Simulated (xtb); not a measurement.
xtb input (GFN1-xTB):

```bash
xtb mol.xyz --gfn 1 --sp --chrg 0 --uhf 1
```
mol.xyz:
```
5

Zn    -0.35261563    -0.22042882    -0.28313080
C      1.09707615     0.68580963     0.88089131
H      1.62254981    -0.09468543     1.42965800
H      0.59808928     1.37333936     1.56262069
H      1.77537304     1.21935279     0.21629743
```

End of the output:

```
         :::::::::::::::::::::::::::::::::::::::::::::::::::::
         ::                     SUMMARY                     ::
         :::::::::::::::::::::::::::::::::::::::::::::::::::::
         :: total energy              -4.469796147495 Eh    ::
         :: gradient norm              0.041332105696 Eh/a0 ::
         :: HOMO-LUMO gap              3.990953661956 eV    ::
         ::.................................................::
         :: SCC energy                -4.521946863783 Eh    ::
         :: -> electrostatic           0.001551723585 Eh    ::
         :: repulsion energy           0.053047850042 Eh    ::
         :: dispersion energy         -0.000897133754 Eh    ::
         :: halogen bond corr.         0.000000000000 Eh    ::
         :: add. restraining           0.000000000000 Eh    ::
         :: total charge              -0.000000000000 e     ::
         :::::::::::::::::::::::::::::::::::::::::::::::::::::

           -------------------------------------------------
          |                Property Printout                |
           -------------------------------------------------

    * Orbital Energies and Occupations

         #    Occupation            Energy/Eh            Energy/eV
      -------------------------------------------------------------
         1        2.0000           -0.5965156             -16.2320
         2        2.0000           -0.4966323             -13.5141
         3        2.0000           -0.4966323             -13.5141
         4        2.0000           -0.4419405             -12.0258
         5        1.0000           -0.3085321              -8.3956 (HOMO)
         6                         -0.1618672              -4.4046 (LUMO)
         7                         -0.1618672              -4.4046
         8                         -0.1166776              -3.1750
         9                         -0.0172824              -0.4703
        10                         -0.0172824              -0.4703
        11                          0.1567128               4.2644
        12                          0.2964981               8.0681
        13                          0.2964981               8.0681
        14                          0.4596453              12.5076
      -------------------------------------------------------------
                  HL-Gap            0.1466648 Eh            3.9910 eV
             Fermi-level           -0.3052180 Eh           -8.3054 eV

  Mulliken/CM5 charges         n(s)   n(p)   n(d)
     1Zn    0.10293  0.13510   1.614  0.283  0.000
     2C    -0.21618 -0.39306   1.030  3.187  0.000
     3H     0.03775  0.08599   0.962  0.000  0.000
     4H     0.03775  0.08599   0.962  0.000  0.000
     5H     0.03775  0.08599   0.962  0.000  0.000
Note: The following floating-point exceptions are signalling: IEEE_DENORMAL
normal termination of xtb

Wiberg/Mayer (AO) data.
largest (>0.10) Wiberg bond orders for each atom

 ---------------------------------------------------------------------------
     #   Z sym  total        # sym  WBO       # sym  WBO       # sym  WBO
 ---------------------------------------------------------------------------
     1  30 Zn   0.892 --     2 C    0.767
     2   6 C    3.641 --     4 H    0.958     3 H    0.958     5 H    0.958
                             1 Zn   0.767
     3   1 H    1.003 --     2 C    0.958
     4   1 H    1.003 --     2 C    0.958
     5   1 H    1.003 --     2 C    0.958
 ---------------------------------------------------------------------------

Topologies differ in total number of bonds
Writing topology from bond orders to xtbtopo.mol

 dipole moment from electron density (au)
     X       Y       Z
   0.0041   0.0026   0.0033  total (Debye):    0.015

           -------------------------------------------------
          | TOTAL ENERGY               -4.469796147495 Eh   |
          | GRADIENT NORM               0.041332105696 Eh/α |
          | HOMO-LUMO GAP               3.990953661956 eV   |
           -------------------------------------------------

------------------------------------------------------------------------
------------------------------------------------------------------------
 total:
 SCF:
```
